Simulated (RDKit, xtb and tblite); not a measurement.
Conformational energy of SMILES c1(ccccc1)CCC=O (C₉H₁₀O). Scanned: dihedral O1–C2–C3–C4 and dihedral C2–C3–C4–C5; all other coordinates were relaxed at GFN2-xTB. Points at φ and −φ are mirror images. Heavy atoms are numbered in the order of the SMILES O=CCCc1ccccc1, hydrogens after them in the order of the atoms that carry them; the mirror image has the same energies with the sign of each dihedral reversed.

Methods: GFN2-xTB (xtb and tblite); MMFF94 // GFN2-xTB (RDKit); UFF // GFN2-xTB (RDKit).

Energies in kJ/mol at chosen points (x: dihedral O1–C2–C3–C4 (°); y: dihedral C2–C3–C4–C5 (°)), relative to x = -60, y = 180:

| method | (60, 120) | (0, 90) | (150, -150) | (120, 150) | (60, -120) | (-90, -60) | (90, -150) |
|---|---|---|---|---|---|---|---|
| GFN2-xTB | 9.5 | -4.0 | 0.6 | -0.8 | 8.7 | -3.1 | 2.6 |
| MMFF94 | 9.9 | -4.7 | 5.3 | 1.5 | 13.7 | -5.7 | 5.2 |
| UFF | 18.4 | 23.1 | 15.3 | 15.9 | 20.6 | 8.2 | 14.7 |
